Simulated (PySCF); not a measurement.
**How methods differ on the ionisation energy of Bh⁷⁷⁺**

Bh⁷⁷⁺ [Ar] 3d10 4s2 (1S) → Bh⁷⁸⁺ [Ar] 3d10 4s1 (2S), as a difference of total energies. Computed with PySCF 2.14 in an uncontracted even-tempered set (17 s from 15 bohr⁻², ratio 2.5; 14 p from 20 bohr⁻², ratio 2.5; 7 d from 36 bohr⁻², ratio 2.5; 4 f from 87 bohr⁻², ratio 2.7; 4 g from 130 bohr⁻², ratio 2.7), with the spin-free X2C one-electron Hamiltonian (Gaussian nucleus). Correlated levels: outer shells: [Ne] frozen; virtual orbitals above 40 to 60 times the deepest correlated orbital energy dropped. The calculations carry no spin-orbit coupling.

```
            method  ionisation energy (eV)
               UHF                  7031.3
               LDA                  7044.4
               PBE                  7047.2
              PBE0                  7043.5
              BLYP                  7046.7
              MN15                  7044.3
MP2 (outer shells)                  7034.2
```

**Question.** Estimate what r2SCAN gives.

**Answer.** 7036.8 eV, closest to MP2 (outer shells) among the rows shown.

**Question.** Estimate what SCS-MP2 (outer shells) gives.

**Answer.** 7034.1 eV, closest to MP2 (outer shells) among the rows shown.

Breit and QED terms and the two-electron picture change are absent.

For comparison: 7040 ± 120 eV (theoretical estimate listed by NIST; NIST Atomic Spectra Database, ionization energies).
